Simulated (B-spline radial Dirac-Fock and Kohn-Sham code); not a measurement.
The computed values come from an atomic code on a B-spline grid: one-electron (LDA, Dirac) transition rates at Dirac-Fock energies. Free neutral atoms.

**Question.** Order these holes by natural width, smallest first.
A. Nd L2 (2p1/2)
B. Ag L3 (2p3/2)
C. Eu M5 (3d5/2)
D. Db M5 (3d5/2)
E. Sg L2 (2p1/2)

**Answer.** C (0.984 eV), B (2.16 eV), A (3.59 eV), D (5.34 eV), E (14.3 eV).
